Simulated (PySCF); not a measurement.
CH5BF2O, neutral, multiplicity 1. Atoms are numbered in the order given.

```xyz
10

B      0.6537    -0.5143     0.4805
H      1.8062    -0.8383     0.2774
F      0.4400     0.4648     1.4060
F     -0.3047    -1.4724     0.4529
C     -0.9866     0.9343    -1.1183
O      0.3195     0.3367    -1.0172
H     -1.1210     1.7088    -0.3494
H     -1.7001     0.1207    -0.9466
H     -1.1223     1.3481    -2.1273
H      1.0142     1.0013    -1.1396
```
Charge 0, spin multiplicity 1.

Geometry optimised at B3LYP-D3(BJ)/def2-SVP.

All values below come from PySCF with HF/pcSseg-1.

GIAO shieldings, no solvent; atoms listed in one row are averaged. δ = σ(ref) − σ: ¹¹B against BF3 (σ = 102.7 ppm); ¹H against TMS (σ = 31.99 ppm); ¹⁹F against CFCl3 (σ = 238.5 ppm); ¹³C against TMS (σ = 192.6 ppm); ¹⁷O against H2O (σ = 333.0 ppm), references at their B3LYP-D3(BJ)/def2-TZVP geometries, non-relativistic.

Computed chemical shifts:
| nucleus | atoms | count | δ (ppm) |
|---|---|---|---|
| ¹¹B | B1 | 1 | -6.0 |
| ¹H | H7, H8, H9 | 3 | 4.10 |
| ¹H | H2 | 1 | 3.37 |
| ¹H | H10 | 1 | 2.42 |
| ¹⁹F | F3 | 1 | -117.4 |
| ¹⁹F | F4 | 1 | -123.6 |
| ¹³C | C5 | 1 | 49.7 |
| ¹⁷O | O6 | 1 | 37.1 |
